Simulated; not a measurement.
Species: the actinium ion Ac4+. Configuration: [Hg] 6p5.

Calculated with a radial shooting solver on a logarithmic mesh with Libxc functionals: scalar-relativistic Kohn-Sham, PBEsol, spin-polarised, spherical densities, point nucleus; open shells are filled with parallel spins first (spin-orbit coupling, left out, can overturn this in heavy ions).

Energy parts (eV):
| part | energy |
|---|---|
| total | -699181.84 |
| kinetic | 812370.42 |
| electron-nucleus | -1758781.84 |
| Hartree | 259130.26 |
| exchange-correlation | -11900.69 |

Orbitals (lengths in bohr, moments of r in powers of bohr):
orbital,occ.,eigenvalue (eV),<r^2>,<1/r>
1s up,1,-107125.3,0.0002868,116.0
1s down,1,-107125.3,0.0002868,116.0
2s up,1,-19805.40,0.004306,27.30
2s down,1,-19805.38,0.004306,27.30
2p up,3,-16631.06,0.003792,23.15
2p down,3,-16631.03,0.003792,23.15
3s up,1,-4965.322,0.02759,10.08
3s down,1,-4965.297,0.02759,10.08
3p up,3,-4076.848,0.02927,8.907
3p down,3,-4076.820,0.02927,8.907
3d up,5,-3268.389,0.02432,8.296
3d down,5,-3268.364,0.02432,8.296
4s up,1,-1260.008,0.1286,4.385
4s down,1,-1259.968,0.1286,4.385
4p up,3,-969.5302,0.1493,3.883
4p down,3,-969.4882,0.1493,3.883
4d up,5,-664.5024,0.1640,3.506
4d down,5,-664.4561,0.1640,3.506
4f up,7,-336.2563,0.1687,3.154
4f down,7,-336.2072,0.1687,3.154
5s up,1,-298.0202,0.5689,1.946
5s down,1,-297.9175,0.5689,1.946
5p up,3,-210.2451,0.7257,1.681
5p down,3,-210.1417,0.7252,1.681
5d up,5,-115.1377,1.044,1.375
5d down,5,-114.9647,1.041,1.376
6s up,1,-74.6669,2.733,0.8355
6s down,1,-73.9458,2.724,0.8383
6p up,3,-52.9486,3.884,0.6889
6p down,2,-52.1327,3.895,0.6890

The highest occupied level is 6p down at -52.133 eV. The density falls to 0.001 e/bohr^3 at r = 3.52 bohr. Summed over all electrons, <r^2> = 46.47 bohr^2, which gives a Langevin (diamagnetic) susceptibility term of -36.8 x 10^-6 cm^3/mol. For comparison, the ionisation energy in NIST's Atomic Spectra Database is 55 eV (theoretical). In exact Kohn-Sham theory the highest level is minus the ionisation energy, but local and semilocal functionals leave it too shallow, through self-interaction and a potential that decays too fast; potentials with the right tail come closer. Spin moment in Bohr magnetons: 1.

The calculation behind this took 0.31 s on one thread (processor not recorded).
